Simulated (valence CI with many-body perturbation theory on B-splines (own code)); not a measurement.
Pa LXXXIV: electric-dipole lines

Method: configuration interaction combined with many-body perturbation theory (CI+MBPT): six valence electrons over a frozen Dirac-Fock core [He], radial functions for each j: 9 s, 9 p, 8 d, 6 f, 3 g, 1 h, with the one-electron correlation potential Σ1, the two-electron term Σ2, the three-electron term Σ3, Breit, model QED; selected CI, second order for the rest, scaled by the run's own slope (own B-spline code, finite nucleus).

No measured spectrum was set against this ion. As an estimate, large intervals hold to a few tenths of a per cent, small ones and those within an open d or f shell to about a per cent. Among the levels kept, up to 1900 cm⁻¹ of a level comes from second order outside the variational space, and about a tenth of that is noise between levels of different J, which matters for small intervals.

Lines 101 to 150 of 229 in falling wavelength, among levels below 17676 eV, chosen from the strongest by gf and those to the six lowest levels. Wavelengths and rates use the calculated energies. Electric multipoles are in the length gauge with retardation, E1 and E2 with the static RPA response of the core. Weak lines are less certain than strong ones. Lines between different terms over intervals too small for the method are left out, as are lines whose strength nearly cancels. The highest levels of a list are the least certain.

Levels are named by their leading jj configuration (3d3/2^4 stands for four electrons in 3d with j = 3/2), which in mixed levels can hold well under half, so a name can repeat and another be missing. Letters in brackets count levels of one name in rising energy.

```tsv
λ vac (Å)	Upper	Lower	A (s⁻¹)	log gf	Branch %
8.282	(2s^2 2p1/2^2 2p3/2 3d5/2) J=2	(2s^2 2p1/2^2 2p3/2 3p1/2) J=1	7.64e+09	-3.41	0.0
8.182	(2s^2 2p1/2^2 2p3/2 3d5/2) J=3	(2s^2 2p1/2^2 2p3/2 3p1/2) J=2	3.85e+10	-2.57	0.0
5.419	(2s^2 2p1/2 2p3/2^2 3p1/2) J=2 [b]	(2s^2 2p1/2^2 2p3/2 3d5/2) J=3	1.61e+10	-3.45	0.2
5.043	(2s^2 2p1/2 2p3/2^2 3s) J=3	(2s^2 2p1/2^2 2p3/2 3p3/2) J=2	2.52e+10	-3.17	0.0
3.976	(2s^2 2p3/2^4) J=0	(2s 2p1/2^2 2p3/2^3) J=1	6.42e+11	-2.82	40.3
3.457	(2s^2 2p1/2 2p3/2^2 3s) J=2 [b]	(2s^2 2p1/2^2 2p3/2 3p1/2) J=2	4.30e+10	-3.41	0.0
3.180	(2s^2 2p1/2 2p3/2^2 3p1/2) J=2 [a]	(2s^2 2p1/2^2 2p3/2 3s) J=2	6.49e+10	-3.31	1.3
3.127	(2s^2 2p1/2 2p3/2^2 3p1/2) J=2 [b]	(2s^2 2p1/2^2 2p3/2 3s) J=1	3.80e+11	-2.56	4.4
3.118	(2s^2 2p1/2 2p3/2^2 3p1/2) J=2 [b]	(2s^2 2p1/2^2 2p3/2 3s) J=2	2.08e+11	-2.82	2.4
3.063	(2s^2 2p1/2 2p3/2^2 3p1/2) J=0	(2s^2 2p1/2^2 2p3/2 3s) J=1	7.77e+11	-2.96	9.0
2.939	(2s 2p1/2^2 2p3/2^2 3s) J=3	(2s^2 2p1/2^2 2p3/2 3s) J=2	2.59e+13	-0.63	18.7
2.933	(2s 2p1/2^2 2p3/2^2 3p1/2) J=3	(2s^2 2p1/2^2 2p3/2 3p1/2) J=2	2.54e+13	-0.64	2.0
2.932	(2s 2p1/2^2 2p3/2^2 3p1/2) J=2 [a]	(2s^2 2p1/2^2 2p3/2 3p1/2) J=2	2.93e+12	-1.72	0.5
2.932	(2s 2p1/2^2 2p3/2^2 3p1/2) J=2 [a]	(2s^2 2p1/2^2 2p3/2 3p1/2) J=1	2.28e+13	-0.83	4.3
2.918	(2s 2p1/2^2 2p3/2^2 3s) J=2 [a]	(2s^2 2p1/2^2 2p3/2 3s) J=1	1.49e+13	-1.02	2.1
2.910	(2s 2p1/2^2 2p3/2^2 3s) J=2 [a]	(2s^2 2p1/2^2 2p3/2 3s) J=2	1.53e+13	-1.01	2.2
2.877	(2s 2p1/2^2 2p3/2^3) J=2	(2s^2 2p1/2^2 2p3/2^2) J=2	8.13e+13	-0.30	99.8
2.864	(2s 2p1/2 2p3/2^4) J=0	(2s^2 2p1/2 2p3/2^3) J=1	1.63e+14	-0.70	99.7
2.857	(2s 2p1/2^2 2p3/2^3) J=1	(2s^2 2p1/2^2 2p3/2^2) J=0	5.30e+13	-0.71	26.7
2.847	(2s 2p1/2 2p3/2^4) J=1	(2s^2 2p1/2 2p3/2^3) J=2	1.42e+14	-0.28	83.6
2.846	(2s 2p1/2^2 2p3/2^2 3s) J=1 [a]	(2s^2 2p1/2^2 2p3/2 3s) J=1	1.26e+13	-1.34	2.9
2.845	(2p1/2^2 2p3/2^4) J=0	(2s 2p1/2^2 2p3/2^3) J=1	3.28e+14	-0.40	99.8
2.839	(2s 2p1/2^2 2p3/2^2 3s) J=1 [b]	(2s^2 2p1/2^2 2p3/2 3s) J=1	1.43e+14	-0.29	16.6
2.838	(2s 2p1/2^2 2p3/2^2 3s) J=1 [a]	(2s^2 2p1/2^2 2p3/2 3s) J=2	7.54e+13	-0.56	17.5
2.837	(2s 2p1/2^2 2p3/2^2 3p1/2) J=1 [a]	(2s^2 2p1/2^2 2p3/2 3p1/2) J=2	7.62e+13	-0.56	5.7
2.837	(2s 2p1/2^2 2p3/2^2 3p1/2) J=1 [a]	(2s^2 2p1/2^2 2p3/2 3p1/2) J=1	1.12e+13	-1.39	0.8
2.836	(2s 2p1/2^2 2p3/2^2 3p1/2) J=1 [b]	(2s^2 2p1/2^2 2p3/2 3p1/2) J=2	2.53e+13	-1.04	1.8
2.836	(2s 2p1/2^2 2p3/2^2 3p1/2) J=1 [b]	(2s^2 2p1/2^2 2p3/2 3p1/2) J=1	1.42e+14	-0.29	9.9
2.835	(2s 2p1/2 2p3/2^4) J=1	(2s^2 2p1/2 2p3/2^3) J=1	2.72e+13	-1.01	16.0
2.835	(2s 2p1/2^2 2p3/2^2 3p1/2) J=0	(2s^2 2p1/2^2 2p3/2 3p1/2) J=1	8.65e+13	-0.98	92.8
2.835	(2s 2p1/2^2 2p3/2^2 3p1/2) J=2 [b]	(2s^2 2p1/2^2 2p3/2 3p1/2) J=2	1.50e+14	-0.04	16.2
2.835	(2s 2p1/2^2 2p3/2^2 3p1/2) J=2 [b]	(2s^2 2p1/2^2 2p3/2 3p1/2) J=1	1.66e+13	-1.00	1.8
2.832	(2s 2p1/2^2 2p3/2^2 3s) J=2 [b]	(2s^2 2p1/2^2 2p3/2 3s) J=1	2.27e+13	-0.86	8.2
2.831	(2s 2p1/2^2 2p3/2^2 3s) J=1 [b]	(2s^2 2p1/2^2 2p3/2 3s) J=2	2.59e+13	-1.03	3.0
2.825	(2s 2p1/2^2 2p3/2^2 3s) J=2 [b]	(2s^2 2p1/2^2 2p3/2 3s) J=2	1.37e+14	-0.09	49.6
2.812	(2s 2p1/2^2 2p3/2^2 3s) J=0	(2s^2 2p1/2^2 2p3/2 3s) J=1	8.28e+13	-1.01	20.1
2.802	(2s 2p1/2^2 2p3/2^3) J=1	(2s^2 2p1/2^2 2p3/2^2) J=2	1.45e+14	-0.29	73.2
1.545	(2s 2p1/2 2p3/2^4) J=1	(2s^2 2p1/2^2 2p3/2^2) J=0	1.36e+09	-5.83	0.0
1.529	(2s 2p1/2 2p3/2^4) J=1	(2s^2 2p1/2^2 2p3/2^2) J=2	2.18e+11	-3.64	0.1
1.414	(2s^2 2p1/2^2 2p3/2 3p1/2) J=1	(2s 2p1/2^2 2p3/2^3) J=1	1.12e+10	-5.00	0.2
1.414	(2s^2 2p1/2^2 2p3/2 3p1/2) J=2	(2s 2p1/2^2 2p3/2^3) J=1	2.99e+10	-4.35	0.4
1.396	(2s^2 2p1/2^2 2p3/2 3p1/2) J=1	(2s 2p1/2^2 2p3/2^3) J=2	4.87e+10	-4.37	0.9
1.396	(2s^2 2p1/2^2 2p3/2 3p1/2) J=2	(2s 2p1/2^2 2p3/2^3) J=2	2.53e+09	-5.43	0.0
1.338	(2s^2 2p1/2^2 2p3/2 3s) J=2	(2s^2 2p1/2 2p3/2^3) J=2	5.52e+09	-5.13	0.0
1.337	(2s^2 2p1/2^2 2p3/2 3s) J=1	(2s^2 2p1/2 2p3/2^3) J=2	2.21e+09	-5.75	0.0
1.336	(2s^2 2p1/2^2 2p3/2 3s) J=2	(2s^2 2p1/2 2p3/2^3) J=1	9.84e+08	-5.88	0.0
1.334	(2s^2 2p1/2^2 2p3/2 3s) J=1	(2s^2 2p1/2 2p3/2^3) J=1	9.01e+09	-5.14	0.0
1.259	(2s^2 2p1/2^2 2p3/2 3p3/2) J=1	(2s 2p1/2^2 2p3/2^3) J=1	6.10e+09	-5.36	0.0
1.254	(2s^2 2p1/2^2 2p3/2 3p3/2) J=2	(2s 2p1/2^2 2p3/2^3) J=1	2.49e+09	-5.53	0.0
1.250	(2s^2 2p1/2^2 2p3/2 3p3/2) J=0	(2s 2p1/2^2 2p3/2^3) J=1	3.78e+11	-4.05	1.5
```

The run behind this took 7.2 min (wall time) on one thread of Intel Xeon at 2.3 GHz. The host was shared with other jobs.
